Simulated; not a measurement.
Reactions of CH₇ClOSi₂, SMILES `O[SiH2]C[SiH2]Cl`.

Program: an electronic-structure code. Geometries: PBE0-D4/def2-TZVP. ΔE: electronic, gas phase. CCSD(T)/CBS is the MP2 limit (def2-TZVPP, def2-QZVPP) plus CCSD(T) − MP2 in def2-TZVPP, frozen cores. This one scheme is used for every species. Functionals use def2-TZVPP. B3LYP here is the variant with VWN-RPA as its local correlation; programs differ in this. Triplets are unrestricted, without spin–orbit coupling. def2 core potentials past Kr. For As, Ga, Mo outer-core shells are correlated without core-valence functions, which leaves a few kJ/mol of doubt a bond. Scalar relativity is left out up to krypton. Each species was taken in one conformer, which may not be the lowest.

```json
{"reaction": "`O[SiH2]C[SiH2]Cl` → `[CH2]` (triplet) + `O[SiH2][SiH2]Cl`", "PBE0-D4 (kJ/mol)": "490", "B3LYP-D4 (kJ/mol)": "488", "HF/CBS(def2) (kJ/mol)": "356", "MP2/CBS(def2) (kJ/mol)": "523", "CCSD(T)/CBS(def2) (kJ/mol)": "502"}
{"reaction": "`O[SiH2]C[SiH2]Cl` + H₂ → `[SiH3]C[SiH2]Cl` + H₂O", "PBE0-D4 (kJ/mol)": "65", "B3LYP-D4 (kJ/mol)": "73", "HF/CBS(def2) (kJ/mol)": "67", "MP2/CBS(def2) (kJ/mol)": "77", "CCSD(T)/CBS(def2) (kJ/mol)": "71"}
{"reaction": "`O[SiH2]C[SiH2]Cl` + `[AsH3]` → `O[SiH2][AsH2]` + `C[SiH2]Cl`", "PBE0-D4 (kJ/mol)": "-22", "B3LYP-D4 (kJ/mol)": "-19", "HF/CBS(def2) (kJ/mol)": "-18", "MP2/CBS(def2) (kJ/mol)": "-20", "CCSD(T)/CBS(def2) (kJ/mol)": "-18"}
{"reaction": "`O[SiH2]C[SiH2]Cl` → `[SiH3]O[SiH2]CCl`", "PBE0-D4 (kJ/mol)": "81", "B3LYP-D4 (kJ/mol)": "65", "HF/CBS(def2) (kJ/mol)": "55", "MP2/CBS(def2) (kJ/mol)": "80", "CCSD(T)/CBS(def2) (kJ/mol)": "73"}
{"reaction": "`O[SiH2]C[SiH2]Cl` + `[O]=[Mo]([OH])([OH])([OH])[F]` → `O[SiH2]C[SiH2]O` + `[O]=[Mo]([OH])([OH])([F])[Cl]`", "PBE0-D4 (kJ/mol)": "-20", "B3LYP-D4 (kJ/mol)": "-23", "HF/CBS(def2) (kJ/mol)": "-16", "MP2/CBS(def2) (kJ/mol)": "-36", "CCSD(T)/CBS(def2) (kJ/mol)": "-25"}
{"reaction": "`O[SiH2]C[SiH2]Cl` + CH₄ → `C[SiH2]C[SiH2]O` + HCl", "PBE0-D4 (kJ/mol)": "107", "B3LYP-D4 (kJ/mol)": "110", "HF/CBS(def2) (kJ/mol)": "119", "MP2/CBS(def2) (kJ/mol)": "113", "CCSD(T)/CBS(def2) (kJ/mol)": "108"}
{"reaction": "`O[SiH2]C[SiH2]Cl` + HCl → `Cl[SiH2]C[SiH2]Cl` + H₂O", "PBE0-D4 (kJ/mol)": "-13", "B3LYP-D4 (kJ/mol)": "-5", "HF/CBS(def2) (kJ/mol)": "-1", "MP2/CBS(def2) (kJ/mol)": "-13", "CCSD(T)/CBS(def2) (kJ/mol)": "-10"}
{"reaction": "`O[SiH2]C[SiH2]Cl` + `O[SiH](F)F` → `F[SiH](F)O[SiH2]Cl` + `C[SiH2]O`", "PBE0-D4 (kJ/mol)": "-96", "B3LYP-D4 (kJ/mol)": "-109", "HF/CBS(def2) (kJ/mol)": "-131", "MP2/CBS(def2) (kJ/mol)": "-104", "CCSD(T)/CBS(def2) (kJ/mol)": "-104"}
{"reaction": "`O[SiH2]C[SiH2]Cl` + `CO[SiH](O)F` → `CO[SiH](F)O[SiH2]Cl` + `C[SiH2]O`", "PBE0-D4 (kJ/mol)": "-98", "B3LYP-D4 (kJ/mol)": "-112", "HF/CBS(def2) (kJ/mol)": "-129", "MP2/CBS(def2) (kJ/mol)": "-106", "CCSD(T)/CBS(def2) (kJ/mol)": "-106"}
{"reaction": "`O[SiH2]C[SiH2]Cl` + `[F][Ga]([SH])[SH]` → `O[SiH2]C[SiH2]S` + `[F][Ga]([SH])[Cl]`", "PBE0-D4 (kJ/mol)": "19", "B3LYP-D4 (kJ/mol)": "21", "HF/CBS(def2) (kJ/mol)": "15", "MP2/CBS(def2) (kJ/mol)": "22", "CCSD(T)/CBS(def2) (kJ/mol)": "21"}
```

Largest T1 diagnostic: 0.024, for `[O]=[Mo]([OH])([OH])([F])[Cl]`.

Wall times of runs on species here (2 to 15 atoms): PBE0-D4/def2-TZVPP single point (25 runs), 0.05 to 13 s each on 2 to 4 threads, plus one NVIDIA H100 GPU for 3 of the runs; B3LYP-D4/def2-TZVPP single point (25 runs), 0.1 to 18 s each on 2 to 4 threads, plus one NVIDIA H100 GPU for 3 of the runs; CCSD(T)/def2-QZVPP single point (8 runs), 0.15 s to 2.5 min each on 2 threads, plus one NVIDIA H100 GPU for 2 of the runs; PBE0-D4/def2-TZVP relaxation (25 runs), 0.15 s to 2.7 min each on 2 to 4 threads, plus one NVIDIA H100 GPU for 4 of the runs; CCSD(T)/def2-TZVPP single point (25 runs), 0.1 s to 9.3 min each on 2 to 4 threads, plus one NVIDIA H100 GPU for 5 of the runs; PBE0-D4/def2-TZVP vibrational analysis (20 runs), 0.15 s to 3.6 min each on 2 to 4 threads, plus one NVIDIA H100 GPU for one of the runs. They ran on various AMD EPYC, Arm Neoverse and Intel Xeon processors (where recorded). Some hosts and some GPUs were shared with other jobs. The program was a development build.
